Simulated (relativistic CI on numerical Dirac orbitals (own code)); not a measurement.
## Md2+: 6p photoemission

Computed with this model: Dirac-Coulomb-Breit CI, KLI orbitals optimised for each configuration, QED by a radiative potential, valence Slater integrals scaled by 0.7, multiplet model of photoemission in the sudden approximation; configurations [Rn] 5f13 → [Xe] 4f14 5d10 5f13 6s2 6p5; 300 K; Lorentzian 1.12 eV and Gaussian 0.5 eV FWHM. Energies are those of the free ion, without screening or charge transfer. The energies are binding energies and can lie tens of eV above those of solids. S is read from ⟨S²⟩ = S(S + 1).

free ion: ground-state S = 0.50, centroid 47.00 eV. Peaks (eV, height): 41.2 (100), 58.0 (55).

Strongest unbroadened transitions for free ion:

| Energy (eV) | Relative strength |
| --- | --- |
| 41.20 | 62.6 |
| 41.25 | 78.3 |
| 41.29 | 100.0 |
| 42.59 | 45.4 |
| 42.89 | 1.1 |
| 43.44 | 0.0 |
| 43.96 | 3.8 |
| 57.79 | 63.6 |
| 58.16 | 81.6 |
| 59.20 | 0.0 |
| 60.35 | 0.1 |
